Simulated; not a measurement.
WSMe4 (C4H12SW), relaxed as a singlet with RKS PBE0-D4/def2-SVP, starting from the GFN2-xTB geometry. Force threshold 0.02 eV/Å.

In the def2 sets W takes a core potential; there is no spin–orbit coupling.

Start:

Cartesian coordinates in Å:
```
W -0.509 0.083 0.329
S -2.329 0.370 1.512
C 1.216 -0.110 1.698
H 1.292 0.742 2.393
H 2.188 -0.166 1.179
H 1.165 -1.004 2.339
C 0.380 2.052 -0.135
H 1.233 1.992 -0.832
H 0.751 2.593 0.749
H -0.349 2.732 -0.605
C -1.040 0.083 -1.816
H -1.407 1.053 -2.184
H -1.848 -0.635 -2.033
H -0.202 -0.194 -2.479
C -0.183 -2.080 0.007
H -0.916 -2.556 -0.663
H -0.252 -2.640 0.955
H 0.808 -2.316 -0.414
```

| step | energy (eV) | largest force component (eV/Å) | SCF passes |
| --- | --- | --- | --- |
| 1 | -16989.0908 | 2.098 | 18 |
| 2 | -16989.2965 | 3.536 | 27 |
| 3 | -16989.4713 | 0.186 | 22 |
| 4 | -16989.4756 | 0.094 | 21 |
| 5 | -16989.4776 | 0.006 | 22 |
| 6 | -16989.4780 | 0.008 | 21 |
| 7 | -16989.4782 | 0.006 | 21 |

Force components are those of the run's own axes.

End:

```xyz
18

W    -0.559    0.091    0.361
S    -2.334    0.377    1.508
C     1.166   -0.110    1.610
H     1.278    0.790    2.236
H     2.084   -0.248    1.015
H     1.043   -0.972    2.285
C     0.376    1.951   -0.130
H     1.288    1.800   -0.730
H     0.639    2.494    0.792
H    -0.327    2.581   -0.699
C    -0.966    0.077   -1.739
H    -1.426    1.033   -2.037
H    -1.684   -0.725   -1.973
H    -0.049   -0.079   -2.329
C    -0.175   -1.983    0.001
H    -1.022   -2.431   -0.544
H    -0.077   -2.515    0.961
H     0.746   -2.129   -0.586
```

By distances, no bond broke or formed. The bond that changes most is W1–C15, from 2.21 to 2.14 Å (atoms count from 1).

The force fell under the threshold at step 5, but the optimiser went on. No frequencies were taken in this run, so the end may be a saddle point.

Hardware: 4 threads of INTEL XEON PLATINUM 8581C on a shared host. Wall time 19 s.

Hardware used: 4 threads of Intel Xeon Platinum 8581C. The machine was shared with other jobs. The program was a development build.
